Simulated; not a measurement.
```yaml
crystal:
  periodic: [false, false, false]
  atoms:
    - {symbol: Ru, position_ang: [0.055133, 0.061046, -0.637232]}
    - {symbol: C, position_ang: [0.733749, -0.921282, 1.292791]}
    - {symbol: C, position_ang: [-0.692872, -0.917130, 1.283237]}
    - {symbol: C, position_ang: [-1.144751, 0.433897, 1.256212]}
    - {symbol: C, position_ang: [0.019358, 1.284694, 1.267431]}
    - {symbol: C, position_ang: [1.172474, 0.451467, 1.290909]}
    - {symbol: H, position_ang: [1.371920, -1.803645, 1.319906]}
    - {symbol: H, position_ang: [-1.329416, -1.800507, 1.239959]}
    - {symbol: H, position_ang: [-2.183576, 0.761931, 1.248622]}
    - {symbol: H, position_ang: [0.015097, 2.374578, 1.273082]}
    - {symbol: H, position_ang: [2.207922, 0.791202, 1.315022]}
    - {symbol: C, position_ang: [1.532326, -0.177003, -1.748791]}
    - {symbol: O, position_ang: [2.470116, -0.322827, -2.399964]}
    - {symbol: C, position_ang: [-0.684978, 1.320493, -1.796098]}
    - {symbol: O, position_ang: [-1.153422, 2.121462, -2.477000]}
    - {symbol: C, position_ang: [-0.900488, -1.385805, -1.619991]}
    - {symbol: N, position_ang: [-1.488603, -2.272542, -2.108095]}
basis:
  gaussian: {orbitals: def2-TZVPP, point_charges: [{charge: 2.00, position_ang: [5.910, -0.879, 0.314]}]}
hamiltonian: {xc: {name: HSE06}, dispersion: d4}
scf: {omitted_lower_state_checks: [starts]}
output: {forces: true}
```

```sh
$ dft run in.yaml --threads 4 --pin off --events-out ev --progress --plain --max-ram 6963MiB
```

Output, abridged:

```
Functional definition: HSE06
2573 factors; their error is unknown
156 factors; integrals over basis functions are off by at most 2.2e-7 eV
mean field evaluation 1: about -16519.9392 eV, gradient 8.3e1 eV
mean field evaluation 2: about -16491.2008 eV, gradient 1.5e2 eV
mean field evaluation 4: about -16532.6135 eV, gradient 3.3e1 eV
mean field evaluation 8: about -16534.5231 eV, gradient 3.3e-1 eV
mean field evaluation 16: about -16534.5708 eV, gradient 2.2e-2 eV
mean field -16534.57081088 eV, -607.6342697651 hartree, gradient 1.3e-5 eV, S^2 0.000000; 0 other end points of the search recorded, 0 dependent functions left out
reference -16534.57086952 eV, -607.6342719201 hartree; 46, 46 occupied and 421, 421 virtual orbitals, 2573 factors
Total energy: -16535.07786396 eV, -607.6529036222 hartree
Atom 0 at     0.055133     0.061046    -0.637232 Å, force     1.105892    -0.391607     0.418180 eV/Å
Atom 1 at     0.733749    -0.921282     1.292791 Å, force    -0.110399     0.114913    -0.137522 eV/Å
Atom 2 at    -0.692872    -0.917130     1.283237 Å, force     0.023702     0.083145    -0.103623 eV/Å
Atom 3 at    -1.144751     0.433897     1.256212 Å, force     0.262233    -0.093084    -0.054286 eV/Å
Atom 4 at     0.019358     1.284694     1.267431 Å, force    -0.004241     0.004679    -0.071600 eV/Å
Atom 5 at     1.172474     0.451467     1.290909 Å, force    -0.388948    -0.097855    -0.133165 eV/Å
Atom 6 at     1.371920    -1.803645     1.319906 Å, force    -0.331264     0.210875     0.041386 eV/Å
Atom 7 at    -1.329416    -1.800507     1.239959 Å, force     0.210135     0.296011     0.021849 eV/Å
Atom 8 at    -2.183576     0.761931     1.248622 Å, force     0.365214    -0.108048     0.032486 eV/Å
Atom 9 at     0.015097     2.374578     1.273082 Å, force    -0.018588    -0.382467     0.007367 eV/Å
Atom 10 at     2.207922     0.791202     1.315022 Å, force    -0.354285     0.045776     0.054688 eV/Å
Atom 11 at     1.532326    -0.177003    -1.748791 Å, force    -0.650929     0.129524    -0.063814 eV/Å
Atom 12 at     2.470116    -0.322827    -2.399964 Å, force     0.126900    -0.028614     0.409592 eV/Å
Atom 13 at    -0.684978     1.320493    -1.796098 Å, force    -1.089203     1.572210    -1.467784 eV/Å
Atom 14 at    -1.153422     2.121462    -2.477000 Å, force     0.895647    -1.460357     1.242093 eV/Å
Atom 15 at    -0.900488    -1.385805    -1.619991 Å, force    -0.872802    -1.143444    -0.693443 eV/Å
Atom 16 at    -1.488603    -2.272542    -2.108095 Å, force     0.938220     1.271290     0.710876 eV/Å
Dipole moment:    -0.425280     0.916905     1.176622 e Å
Checks for a lower state left out: starts
```

Hardware: 4 threads of Intel Xeon on a shared host. Wall time 30 s, peak host memory 1.9 GiB.

In the def2 sets Ru takes a core potential; there is no spin–orbit coupling. HSE06 is defined as in plane-wave codes, on full-range PBE exchange.
